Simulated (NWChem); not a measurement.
System: InNH4F2; SMILES of its parts N.[InH]([F])[F]

Parts of the log:

```
             Northwest Computational Chemistry Package (NWChem) 7.3.0
             --------------------------------------------------------

 CS  symmetry detected

                             Geometry "geometry" -> ""
                             -------------------------

 Output coordinates in angstroms (scale by  1.889725989 to convert to a.u.)

  No.       Tag          Charge          X              Y              Z
 ---- ---------------- ---------- -------------- -------------- --------------
    1 In                  49.0000    -0.32654849    -0.26879651     0.00000000
    2 H                    1.0000    -1.08387518    -1.79465925     0.00000000
    3 F                    9.0000    -0.20549696     0.89755929     1.59516400
    4 F                    9.0000    -0.20549696     0.89755929    -1.59516400
    5 N                    7.0000     1.98041189    -0.15513698     0.00000000
    6 H                    1.0000     2.14968708     0.42086579    -0.82736200
    7 H                    1.0000     2.62143916    -0.94615182     0.00000000
    8 H                    1.0000     2.14968708     0.42086579     0.82736200

 Effective nuclear repulsion energy (a.u.)     419.0888294482

      Symmetry information
      --------------------

 Group name             Cs
 Group number              2
 Group order               2
 No. of unique centers     6

                                 NWChem DFT Module
                                 -----------------

 Summary of "ao basis" -> "ao basis" (spherical)
 ------------------------------------------------------------------------------
       Tag                 Description            Shells   Functions and Types
 ---------------- ------------------------------  ------  ---------------------
 In                         def2-svp                10       26   4s4p2d
 H                          def2-svp                 3        5   2s1p
 F                          def2-svp                 6       14   3s2p1d
 N                          def2-svp                 6       14   3s2p1d

      Symmetry analysis of basis
      --------------------------

        a'         55
        a"         33

            General Information
            -------------------
          SCF calculation type: DFT
          Wavefunction type:  closed shell.
          No. of atoms     :     8
          No. of electrons :    50
           Alpha electrons :    25
            Beta electrons :    25
          Charge           :     0
          Spin multiplicity:     1
          Use of symmetry is: on ; symmetry adaption is: on
          Maximum number of iterations: 150
          AO basis - number of functions:    88
                     number of shells:    40
          Convergence on energy requested:  1.00D-06
          Convergence on density requested:  1.00D-05
          Convergence on gradient requested:  5.00D-04

              XC Information
              --------------
                      r^2SCAN Method XC Functional
               r^2SCAN metaGGA Exchange Functional  1.000
                     r^2SCAN Correlation Potential  1.000

             Grid Information
             ----------------
          Grid used for XC integration:  xcoarse
          Radial quadrature: Mura-Knowles
          Angular quadrature: Lebedev.
          Tag              B.-S. Rad. Rad. Pts. Rad. Cut. Ang. Pts.
          ---              ---------- --------- --------- ---------
          In                  1.55       84           8.0       194
          H                   0.35       21          10.0       194
          F                   0.50       21          10.0       194
          N                   0.65       21           9.0       194
          Grid pruning is: on
          Number of quadrature shells:   189
          Spatial weights used:  Erf1

      Superposition of Atomic Density Guess
      -------------------------------------

 Sum of atomic energies:        -472.87662225

      Non-variational initial energy
      ------------------------------

 Total energy =    -444.457770
 1-e energy   =   -1116.707295
 2-e energy   =     457.349602
 HOMO         =      -0.391469
 LUMO         =      -0.021835

      Symmetry analysis of molecular orbitals - initial
      -------------------------------------------------

  Numbering of irreducible representations:

     1 a'          2 a"

  Orbital symmetries:

     1 a'          2 a"          3 a'          4 a'          5 a'
     6 a"          7 a'          8 a'          9 a"         10 a'
    11 a'         12 a"         13 a'         14 a'         15 a"
    16 a'         17 a"         18 a'         19 a"         20 a'
    21 a'         22 a"         23 a"         24 a'         25 a'
    26 a'         27 a'         28 a"         29 a'         30 a'
    31 a'         32 a"         33 a'         34 a'         35 a'

     ---------------------------------------------
      Total Density - Mulliken Population Analysis
     ---------------------------------------------

    Atom       Charge   Shell Charges
 -----------   ------   -------------------------------------------------------
    1 In  21    19.64   2.59 -0.60  0.66  0.32  3.23  2.76  0.48  0.12  9.72  0.35
    2 H    1     1.04   0.59  0.44  0.01
    3 F    9     9.79   1.99  1.16  0.81  3.59  2.24  0.00
    4 F    9     9.79   1.99  1.16  0.81  3.59  2.24  0.00
    5 N    7     7.48   1.99  1.00  0.42  2.46  1.59  0.01
    6 H    1     0.76   0.59  0.13  0.04
    7 H    1     0.75   0.58  0.12  0.04
    8 H    1     0.76   0.59  0.13  0.04

   convergence    iter        energy       DeltaE   RMS-Dens  Diis-err
 ---------------- ----- ----------------- --------- --------- ---------
 d= 0,ls=0.0,diis     1   -446.6637097845 -6.62D+02  3.35D-02  1.22D+00
 d= 0,ls=0.0,diis     2   -445.8200387914  8.44D-01  2.38D-02  1.01D+01
 d= 0,ls=0.0,diis     3   -446.8119049261 -9.92D-01  1.60D-03  1.54D-02
 d= 0,ls=0.0,diis     4   -446.8115389896  3.66D-04  8.95D-04  1.74D-02
 d= 0,ls=0.0,diis     5   -446.8134139666 -1.87D-03  1.62D-04  3.94D-04
  Resetting Diis
 d= 0,ls=0.0,diis     6   -446.8134566896 -4.27D-05  4.46D-05  1.02D-05
 d= 0,ls=0.0,diis     7   -446.8134578815 -1.19D-06  1.81D-05  6.24D-07
 d= 0,ls=0.0,diis     8   -446.8134578877 -6.19D-09  9.23D-06  5.95D-07

         Total DFT energy =     -446.813457887659
      One electron energy =    -1120.809355788621
           Coulomb energy =      505.220301263005
    Exchange-Corr. energy =      -46.124327074079
 Nuclear repulsion energy =      214.899923712036

 Numeric. integr. density =       50.005491520256

                  Occupations of the irreducible representations
                  ----------------------------------------------

                     irrep           alpha         beta
                     --------     --------     --------
                     a'               16.0         16.0
                     a"                9.0          9.0

                       DFT Final Molecular Orbital Analysis
                       ------------------------------------

 Vector   23  Occ=2.000000D+00  E=-2.765939D-01  Symmetry=a"
              MO Center= -1.9D-01,  8.7D-01,  5.9D-13, r^2= 3.0D+00
   Bfn.  Coefficient  Atom+Function         Bfn.  Coefficient  Atom+Function
  ----- ------------  ---------------      ----- ------------  ---------------
    35      0.456163  3 F  px                49     -0.456163  4 F  px
    38     -0.331414  3 F  px                52      0.331414  4 F  px
    20     -0.112241  1 In d  1              75      0.065042  6 H  s
    85     -0.065042  8 H  s                 36     -0.063044  3 F  py
    50      0.063044  4 F  py                25      0.057850  1 In d  1

 Vector   24  Occ=2.000000D+00  E=-2.725450D-01  Symmetry=a"
              MO Center= -2.1D-01,  8.7D-01,  5.4D-14, r^2= 3.1D+00
   Bfn.  Coefficient  Atom+Function         Bfn.  Coefficient  Atom+Function
  ----- ------------  ---------------      ----- ------------  ---------------
    37      0.384088  3 F  pz                51      0.384088  4 F  pz
    40     -0.279023  3 F  pz                54     -0.279023  4 F  pz
    36     -0.260895  3 F  py                50      0.260895  4 F  py
    39      0.195736  3 F  py                53     -0.195736  4 F  py
    18     -0.113313  1 In d -1              16     -0.078117  1 In pz

 Vector   25  Occ=2.000000D+00  E=-2.684931D-01  Symmetry=a'
              MO Center= -3.3D-01,  3.8D-01, -2.0D-14, r^2= 3.7D+00
   Bfn.  Coefficient  Atom+Function         Bfn.  Coefficient  Atom+Function
  ----- ------------  ---------------      ----- ------------  ---------------
    36      0.361312  3 F  py                50      0.361312  4 F  py
    39     -0.253671  3 F  py                53     -0.253671  4 F  py
    28     -0.223527  2 H  s                 27     -0.193945  2 H  s
    35      0.175267  3 F  px                49      0.175267  4 F  px
    19     -0.165235  1 In d  0              38     -0.124871  3 F  px

 Vector   26  Occ=0.000000D+00  E=-2.952394D-02  Symmetry=a'
              MO Center= -4.5D-01, -2.6D-01, -5.6D-15, r^2= 4.3D+00
   Bfn.  Coefficient  Atom+Function         Bfn.  Coefficient  Atom+Function
  ----- ------------  ---------------      ----- ------------  ---------------
     4      0.711498  1 In s                  3      0.656283  1 In s
    28     -0.594627  2 H  s                 62     -0.425043  5 N  s
     1     -0.364371  1 In s                 27     -0.284650  2 H  s
    80      0.210271  7 H  s                 34     -0.189991  3 F  s
    48     -0.189991  4 F  s                 37     -0.173702  3 F  pz

 Vector   27  Occ=0.000000D+00  E=-4.988558D-03  Symmetry=a'
              MO Center=  2.5D-01, -5.2D-01, -1.1D-14, r^2= 6.0D+00
   Bfn.  Coefficient  Atom+Function         Bfn.  Coefficient  Atom+Function
  ----- ------------  ---------------      ----- ------------  ---------------
    62     -0.640739  5 N  s                 14      0.611089  1 In px
    11      0.350775  1 In px                80      0.307318  7 H  s
    15     -0.258825  1 In py                61     -0.247320  5 N  s
     4      0.224443  1 In s                 12     -0.207037  1 In py
    75      0.135812  6 H  s                 85      0.135812  8 H  s

 Vector   28  Occ=0.000000D+00  E= 3.233674D-02  Symmetry=a"
              MO Center= -4.2D-01, -6.0D-01,  2.8D-14, r^2= 5.4D+00
   Bfn.  Coefficient  Atom+Function         Bfn.  Coefficient  Atom+Function
  ----- ------------  ---------------      ----- ------------  ---------------
    16      0.836883  1 In pz                13      0.352309  1 In pz
    23     -0.197666  1 In d -1              34     -0.197704  3 F  s
    48      0.197704  4 F  s                 18      0.163477  1 In d -1
    36     -0.136483  3 F  py                50      0.136483  4 F  py
    10     -0.110538  1 In pz                39      0.107452  3 F  py

     ---------------------------------------------
      Total Density - Mulliken Population Analysis
     ---------------------------------------------

    Atom       Charge   Shell Charges
 -----------   ------   -------------------------------------------------------
    1 In  21    20.20   2.60 -0.60  0.82  0.14  3.23  2.78  0.86  0.18  9.66  0.52
    2 H    1     1.09   0.66  0.43  0.01
    3 F    9     9.48   1.99  1.12  0.84  3.31  2.21  0.00
    4 F    9     9.48   1.99  1.12  0.84  3.31  2.21  0.00
    5 N    7     7.26   1.99  1.00  0.42  2.44  1.41  0.01
    6 H    1     0.83   0.68  0.09  0.05
    7 H    1     0.84   0.70  0.09  0.05
    8 H    1     0.83   0.68  0.09  0.05

     -------------------------------------------
      Total Density - Lowdin Population Analysis
     -------------------------------------------

    Atom       Charge   Shell Charges
 -----------   ------   -------------------------------------------------------
    1 In  21    20.53   1.38  0.54  0.61  0.35  3.03  2.85  0.98  0.38  9.40  1.03
    2 H    1     1.10   0.58  0.49  0.03
    3 F    9     9.35   1.98  1.03  0.81  3.20  2.33  0.00
    4 F    9     9.35   1.98  1.03  0.81  3.20  2.33  0.00
    5 N    7     6.97   1.97  0.70  0.41  2.20  1.66  0.03
    6 H    1     0.90   0.58  0.19  0.12
    7 H    1     0.90   0.59  0.19  0.12
    8 H    1     0.90   0.58  0.19  0.12

     Multipole analysis of the density
     ---------------------------------

     L   x y z        total         alpha         beta         nuclear
     -   - - -        -----         -----         ----         -------
     0   0 0 0      0.000000    -25.000000    -25.000000     50.000000

     1   1 0 0      1.706123     -7.786159     -7.786159     17.278441
     1   0 1 0     -1.196796     -7.709722     -7.709722     14.222649
     1   0 0 1      0.000000      0.000000      0.000000      0.000000

     2   2 0 0    -20.131583    -95.311901    -95.311901    170.492219
     2   1 1 0     -0.495070      3.953866      3.953866     -8.402803
     2   1 0 1      0.000000      0.000000      0.000000      0.000000
     2   0 2 0    -31.363947    -52.565791    -52.565791     73.767634
     2   0 1 1     -0.000000     -0.000000     -0.000000      0.000000
     2   0 0 2    -35.545949   -101.998174   -101.998174    168.450400

            General Information
            -------------------
          SCF calculation type: DFT
          Wavefunction type:  closed shell.
          No. of atoms     :     8
          No. of electrons :    50
           Alpha electrons :    25
            Beta electrons :    25
          Charge           :     0
          Spin multiplicity:     1
          Use of symmetry is: on ; symmetry adaption is: on
          Maximum number of iterations: 150
          AO basis - number of functions:    88
                     number of shells:    40
          Convergence on energy requested:  1.00D-06
          Convergence on density requested:  1.00D-05
          Convergence on gradient requested:  5.00D-04

              XC Information
              --------------
                      r^2SCAN Method XC Functional
               r^2SCAN metaGGA Exchange Functional  1.000
                     r^2SCAN Correlation Potential  1.000

             Grid Information
             ----------------
          Grid used for XC integration:  xcoarse
          Radial quadrature: Mura-Knowles
          Angular quadrature: Lebedev.
          Tag              B.-S. Rad. Rad. Pts. Rad. Cut. Ang. Pts.
          ---              ---------- --------- --------- ---------
          In                  1.55       84           8.0       194
          H                   0.35       21          10.0       194
          F                   0.50       21          10.0       194
          N                   0.65       21           9.0       194
          Grid pruning is: on
          Number of quadrature shells:   189
          Spatial weights used:  Erf1

[...]

                         DFT ENERGY GRADIENTS

    atom               coordinates                        gradient
                 x          y          z           x          y          z
   1 In     -0.617087  -0.507952   0.000000    0.011041   0.019575   0.000000
   2 H      -2.048227  -3.391414   0.000000   -0.007686  -0.015310   0.000000
   3 F      -0.388333   1.696141   3.014423    0.000185  -0.002182  -0.002806
   4 F      -0.388333   1.696141  -3.014423    0.000185  -0.002182   0.002806
   5 N       3.742436  -0.293166   0.000000    0.000608   0.000937   0.000000
   6 H       4.062320   0.795321  -1.563487   -0.001228  -0.001205   0.001637
   7 H       4.953802  -1.787968   0.000000   -0.001877   0.001572   0.000000
   8 H       4.062320   0.795321   1.563487   -0.001228  -0.001205  -0.001637
```

Level: r2SCAN/def2-SVP with def2 effective core potentials on In. Geometry: optimised at PBE0/def2-SVP. def2 effective core potentials on In; no spin-orbit coupling.

Problem. Which NWChem input produces such a log?

Solution. One answer among several that fit: the input that was run:
```
start job
memory heap 200 mb stack 900 mb global 1100 mb
geometry units angstroms noautoz
  In    -0.372425    -0.190439     0.000000
  H     -1.243251    -1.654496     0.000000
  F     -0.163298     0.963383    -1.595164
  F     -0.163298     0.963383     1.595164
  N      1.936513    -0.252002     0.000000
  H      2.148969     0.309510     0.827362
  H      2.515727    -1.089338     0.000000
  H      2.148969     0.309510    -0.827362
end
basis spherical
  In library def2-svp
  H library def2-svp
  F library def2-svp
  N library def2-svp
end
ecp
  In library def2-ecp
end
dft
  xc r2scan
  grid xcoarse
  iterations 150
  mulliken
end
task dft gradient
```
